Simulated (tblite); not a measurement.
Compound: C7H15PS.
SMILES with atom numbers: `[CH3:1][P@H:2](=[S:3])[CH:4]1[CH2:5][CH2:6][CH2:7][CH2:8][CH2:9]1` (hydrogens: H10, H11, H12 on C1; H13 on P2; H14 on C4; H15, H16 on C5; H17, H18 on C6; H19, H20 on C7; H21, H22 on C8; H23, H24 on C9)

Computed with GFN2-xTB (tblite), gas phase: L-BFGS steps from a force-field or distance-geometry start until the largest atomic force falls under 0.01 eV/Å.

Step 33: E = -774.2790 eV
```
atom  x, y, z in Å  |  force x, y, z in eV/Å
C1     -3.0844   -0.9960    0.0900   -0.015   0.012  -0.005
P2     -2.1354    0.5586   -0.1520   -0.009  -0.130  -0.044
S3     -2.3847    1.3738   -1.8856    0.035  -0.035   0.026
C4     -0.3889    0.2268    0.3911   -0.111   0.021   0.009
C5      0.1901   -1.0274   -0.2572   -0.056   0.053   0.008
C6      1.6413   -1.2254    0.1795   -0.032   0.013  -0.009
C7      2.4789    0.0172   -0.1107   -0.012   0.015   0.005
C8      1.8661    1.2472    0.5554   -0.006   0.004  -0.007
C9      0.4463    1.4560    0.0425   -0.025  -0.034   0.031
H10    -2.8025   -1.6994   -0.6964    0.022   0.041   0.055
H11    -2.9220   -1.4346    1.0739    0.020   0.036  -0.059
H12    -4.1406   -0.7562   -0.0400    0.010   0.015   0.030
H13    -2.5921    1.3190    0.9392    0.015   0.009  -0.048
H14    -0.4142    0.1044    1.4819   -0.006  -0.035  -0.011
H15    -0.3975   -1.9034    0.0308    0.009  -0.005  -0.026
H16     0.1339   -0.9236   -1.3445    0.022   0.014  -0.001
H17     2.0613   -2.0890   -0.3392    0.015  -0.004  -0.003
H18     1.6638   -1.4380    1.2514    0.008   0.019   0.013
H19     3.4982   -0.1297    0.2511    0.002  -0.023  -0.006
H20     2.5241    0.1750   -1.1905    0.004   0.023   0.011
H21     2.4811    2.1269    0.3614   -0.019   0.015  -0.054
H22     1.8301    1.0975    1.6379    0.059   0.005   0.003
H23    -0.0136    2.3480    0.4824    0.064  -0.015   0.032
H24     0.4490    1.5922   -1.0436    0.006  -0.015   0.050
```

Step 34: E = -774.2810 eV
```
atom  x, y, z in Å  |  force x, y, z in eV/Å
C1     -3.0843   -0.9950    0.0903   -0.016  -0.007   0.006
P2     -2.1360    0.5571   -0.1507   -0.001  -0.101  -0.045
S3     -2.3790    1.3678   -1.8857    0.022  -0.012  -0.017
C4     -0.3929    0.2276    0.3934   -0.027  -0.006   0.013
C5      0.1875   -1.0246   -0.2565   -0.028   0.010  -0.004
C6      1.6387   -1.2252    0.1790   -0.025   0.041  -0.014
C7      2.4768    0.0172   -0.1097   -0.009   0.009   0.002
C8      1.8656    1.2479    0.5550   -0.010  -0.012  -0.013
C9      0.4448    1.4543    0.0441   -0.010  -0.005   0.030
H10    -2.7979   -1.6962   -0.6953    0.014   0.019   0.025
H11    -2.9189   -1.4357    1.0723    0.005   0.035  -0.036
H12    -4.1406   -0.7569   -0.0409    0.011   0.008   0.034
H13    -2.5902    1.3195    0.9374   -0.006   0.029  -0.023
H14    -0.4139    0.1037    1.4836   -0.020  -0.033   0.005
H15    -0.3974   -1.9024    0.0286   -0.016  -0.022  -0.015
H16     0.1326   -0.9208   -1.3436    0.016   0.026  -0.011
H17     2.0599   -2.0871   -0.3407    0.005  -0.015  -0.013
H18     1.6634   -1.4393    1.2497   -0.001   0.014   0.038
H19     3.4948   -0.1308    0.2509    0.047  -0.030   0.027
H20     2.5260    0.1745   -1.1880   -0.014   0.030  -0.037
H21     2.4803    2.1270    0.3564   -0.030   0.011  -0.045
H22     1.8327    1.0992    1.6374    0.056   0.014   0.015
H23    -0.0115    2.3471    0.4833    0.039   0.013   0.045
H24     0.4478    1.5907   -1.0414    0.001  -0.017   0.030
```

Step 35: E = -774.2826 eV
```
atom  x, y, z in Å  |  force x, y, z in eV/Å
C1     -3.0862   -0.9930    0.0909   -0.011  -0.023   0.008
P2     -2.1365    0.5548   -0.1508    0.003  -0.044  -0.037
S3     -2.3728    1.3605   -1.8880    0.011   0.005  -0.045
C4     -0.3964    0.2267    0.3945    0.036  -0.027   0.015
C5      0.1863   -1.0228   -0.2577    0.000  -0.027  -0.009
C6      1.6370   -1.2240    0.1801   -0.009   0.035  -0.011
C7      2.4748    0.0178   -0.1104    0.014  -0.001  -0.005
C8      1.8652    1.2478    0.5554   -0.004  -0.018  -0.012
C9      0.4434    1.4522    0.0468   -0.002   0.014   0.030
H10    -2.7964   -1.6923   -0.6939    0.006  -0.005  -0.004
H11    -2.9161   -1.4339    1.0709   -0.010   0.023   0.000
H12    -4.1427   -0.7565   -0.0400    0.009   0.005   0.037
H13    -2.5865    1.3204    0.9368   -0.019   0.034  -0.026
H14    -0.4165    0.1005    1.4841   -0.024  -0.033   0.016
H15    -0.3964   -1.9031    0.0225   -0.034  -0.029  -0.004
H16     0.1345   -0.9174   -1.3447    0.014   0.034  -0.011
H17     2.0611   -2.0870   -0.3367   -0.015  -0.004  -0.012
H18     1.6623   -1.4356    1.2518   -0.011   0.016   0.024
H19     3.4939   -0.1307    0.2459    0.055  -0.031   0.047
H20     2.5241    0.1751   -1.1885   -0.030   0.031  -0.050
H21     2.4791    2.1271    0.3534   -0.041   0.006  -0.034
H22     1.8361    1.0987    1.6380    0.052   0.022   0.011
H23    -0.0104    2.3450    0.4865    0.018   0.034   0.053
H24     0.4474    1.5896   -1.0383   -0.008  -0.016   0.020
```

Step 36: E = -774.2838 eV
```
atom  x, y, z in Å  |  force x, y, z in eV/Å
C1     -3.0890   -0.9910    0.0917    0.002  -0.027   0.004
P2     -2.1369    0.5525   -0.1520    0.008   0.017  -0.022
S3     -2.3672    1.3536   -1.8918    0.004   0.011  -0.052
C4     -0.3986    0.2246    0.3950    0.058  -0.034   0.014
C5      0.1862   -1.0224   -0.2596    0.018  -0.044  -0.008
C6      1.6362   -1.2224    0.1819    0.009   0.014  -0.007
C7      2.4736    0.0186   -0.1122    0.034  -0.009  -0.013
C8      1.8649    1.2472    0.5562    0.008  -0.017  -0.007
C9      0.4422    1.4504    0.0500    0.001   0.017   0.030
H10    -2.7968   -1.6888   -0.6926   -0.004  -0.029  -0.025
H11    -2.9141   -1.4310    1.0702   -0.020   0.007   0.032
H12    -4.1455   -0.7555   -0.0379    0.005   0.004   0.037
H13    -2.5826    1.3217    0.9366   -0.023   0.028  -0.047
H14    -0.4204    0.0961    1.4842   -0.019  -0.034   0.020
H15    -0.3954   -1.9050    0.0152   -0.038  -0.026   0.002
H16     0.1380   -0.9139   -1.3468    0.013   0.036  -0.003
H17     2.0630   -2.0875   -0.3303   -0.030   0.006  -0.009
H18     1.6606   -1.4296    1.2554   -0.018   0.020  -0.004
H19     3.4949   -0.1302    0.2394    0.039  -0.027   0.052
H20     2.5200    0.1764   -1.1907   -0.038   0.026  -0.038
H21     2.4773    2.1272    0.3515   -0.045   0.006  -0.026
H22     1.8401    1.0973    1.6390    0.047   0.027   0.001
H23    -0.0099    2.3429    0.4911    0.007   0.040   0.053
H24     0.4474    1.5887   -1.0348   -0.018  -0.011   0.017
```

**Question.** Estimate the geometry and energy of step 37. (The exact step hangs on the optimiser's Hessian estimate; all steps are aligned on step 36, rigid shifts and turns removed.)

**Answer.** E = -774.2852 eV, largest force 0.080 eV/Å
```
atom  x, y, z in Å  |  force x, y, z in eV/Å
C1     -3.0922   -0.9894    0.0927    0.022  -0.021  -0.003
P2     -2.1371    0.5501   -0.1542    0.018   0.074  -0.004
S3     -2.3611    1.3465   -1.8973   -0.001   0.010  -0.044
C4     -0.4001    0.2217    0.3957    0.053  -0.030   0.012
C5      0.1865   -1.0228   -0.2620    0.029  -0.044  -0.003
C6      1.6356   -1.2205    0.1838    0.024  -0.013  -0.003
C7      2.4732    0.0193   -0.1144    0.043  -0.014  -0.018
C8      1.8650    1.2463    0.5569    0.022  -0.009   0.000
C9      0.4410    1.4486    0.0543    0.005   0.010   0.029
H10    -2.7977   -1.6856   -0.6915   -0.017  -0.051  -0.039
H11    -2.9122   -1.4274    1.0702   -0.029  -0.009   0.057
H12    -4.1487   -0.7543   -0.0347    0.001   0.001   0.033
H13    -2.5788    1.3234    0.9355   -0.025   0.019  -0.074
H14    -0.4254    0.0904    1.4845   -0.011  -0.034   0.017
H15    -0.3950   -1.9078    0.0072   -0.030  -0.013   0.003
H16     0.1421   -0.9094   -1.3491    0.012   0.030   0.008
H17     2.0646   -2.0879   -0.3232   -0.037   0.009  -0.007
H18     1.6586   -1.4224    1.2592   -0.021   0.022  -0.032
H19     3.4967   -0.1303    0.2331    0.010  -0.018   0.043
H20     2.5149    0.1786   -1.1937   -0.036   0.015  -0.012
H21     2.4744    2.1274    0.3488   -0.040   0.009  -0.018
H22     1.8457    1.0963    1.6401    0.040   0.029  -0.011
H23    -0.0091    2.3414    0.4974   -0.001   0.028   0.046
H24     0.4473    1.5875   -1.0305   -0.029  -0.002   0.018
```

The energy changes by -0.0014 eV. The first-order estimate −F·Δx gives -0.0019 eV and the mean of the old and new forces, exact on a quadratic surface, -0.0014 eV. The step makes an angle of 72° with the force vector and moves no atom by more than 0.011 Å.
